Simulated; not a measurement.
**What C16H21B (SMILES C=C(C)[C@]12C[C@](B3/C=C\C=C/[C@H](C)/C=C\3)(C1)C2) costs**

C16H21B: 38 atoms, total charge 0, spin state singlet. As SMILES, `C=C(C)[C@]12C[C@](B3/C=C\C=C/[C@H](C)/C=C\3)(C1)C2`. The coordinates come from a GFN2-xTB relaxation. This is one conformer, not always the lowest.

```
atom    x (Å)    y (Å)    z (Å)
   C  -4.7117   1.1102   1.1197
   C  -4.1805   0.3898   0.1431
   C  -4.9953  -0.2495  -0.9406
   C  -2.7191   0.1622   0.0504
   C  -1.6307   0.6261   1.0295
   C  -0.8602  -0.1371  -0.0897
   B   0.6989  -0.3443  -0.1302
   C   1.2453  -1.4848   0.7539
   C   2.4010  -2.1847   0.6946
   C   3.5942  -1.9211  -0.0668
   C   4.1709  -0.7332  -0.2787
   C   3.6300   0.5694   0.2175
   C   4.7297   1.5783   0.5266
   C   2.7597   0.9888  -0.9300
   C   1.4979   0.5743  -1.0794
   C  -1.9912  -1.1959   0.0065
   C  -1.7795   0.6109  -1.0878
   H  -4.1024   1.5572   1.8865
   H  -5.7731   1.2808   1.1897
   H  -4.6729   0.1154  -1.9152
   H  -4.8535  -1.3298  -0.9259
   H  -6.0525  -0.0313  -0.8144
   H  -1.4454   1.6967   1.0934
   H  -1.6289   0.1708   2.0180
   H   0.5152  -1.9128   1.4375
   H   2.4638  -3.1100   1.2643
   H   4.1123  -2.8074  -0.4166
   H   5.0874  -0.6799  -0.8516
   H   3.0109   0.3938   1.1012
   H   5.3468   1.7580  -0.3519
   H   5.3683   1.2090   1.3262
   H   4.2944   2.5241   0.8418
   H   3.2382   1.6267  -1.6647
   H   0.9654   0.9651  -1.9411
   H  -2.0367  -1.7973   0.9126
   H  -2.1453  -1.8141  -0.8763
   H  -1.6279   1.6838  -1.1921
   H  -1.9237   0.1417  -2.0597
```

Program: an electronic-structure code. Hardware: 8 threads of Intel Xeon 6975P-C (Granite Rapids), shared host, so times are rough. The program fits the integrals of SCF and DFT runs by default. Its times include its search for lower SCF states.

Q: Estimate their order by wall time, quickest first.
A. energy at CCSD(T)/STO-3G, 17 core orbitals frozen
B. gradient of the doublet cation at UB3LYP/ANO-RCC-VDZP (sfX2C)
C. gradient at B3LYP/ANO-RCC-VDZ (sfX2C)

A: A (4.8 s), C (17 s), B (71 s).
